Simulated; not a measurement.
**Abstraction of F: CHF3 + CHFI → CHF2 + CHF2I**

Species: CHF3 (trifluoromethane) `FC(F)F`, singlet; CHFI `F[CH]I`, doublet; CHF2 (difluoromethyl radical) `F[CH]F`, doublet; CHF2I (difluoroiodomethane) `FC(F)I`, singlet. A radical takes F: the energy is the difference in strength between two C–F bonds in different surroundings.

Shapes, held fixed at every level: PBE0-D4/def2-TZVP. Programs: an electronic-structure code. The zero-point and thermal change to 298 K, harmonic and unscaled (PBE0-D4/def2-TZVP), is -0.1 kJ/mol.

```csv
level,kind,ΔH(298 K) (kJ/mol),less CCSD(T)/def2-TZVPP
MP2/def2-SVP,perturbation theory,+50.0,+0.6
HF/def2-SVP,Hartree–Fock,+57.8,+8.4
BHLYP-D4/def2-TZVPP,global hybrid,+46.8,-2.6
r2SCAN0-D4/def2-TZVPP,global hybrid,+46.9,-2.5
wB97M-V/def2-TZVPP,range-separated hybrid,+45.3,-4.1
CCSD/def2-TZVPP,coupled cluster or CI,+50.8,+1.4
CCSD(T)/def2-TZVPP,coupled cluster or CI,+49.4,0.0
```

The highest level, CCSD(T)/def2-TZVPP, gives ΔH(298 K) = +49.4 kJ/mol; the levels span +45.3 to +57.8. The column of differences is taken from that level and isn't an error. No measured value is set beside it here. Open shells run unrestricted. For atoms past krypton def2 sets carry core potentials with scalar relativity. Outer-core shells of I are correlated, in sets that cover them unevenly.

Run times: 24 timed runs behind this (inputs of 4 to 5 atoms) took 0.5 to 50 s of wall time each (median 4.4 s), on 2 to 4 threads of AMD EPYC 7R13 or Arm Neoverse V2 (where recorded), plus one NVIDIA H100 GPU for one of the runs. Some hosts and some GPUs were shared, and the program was a development build.
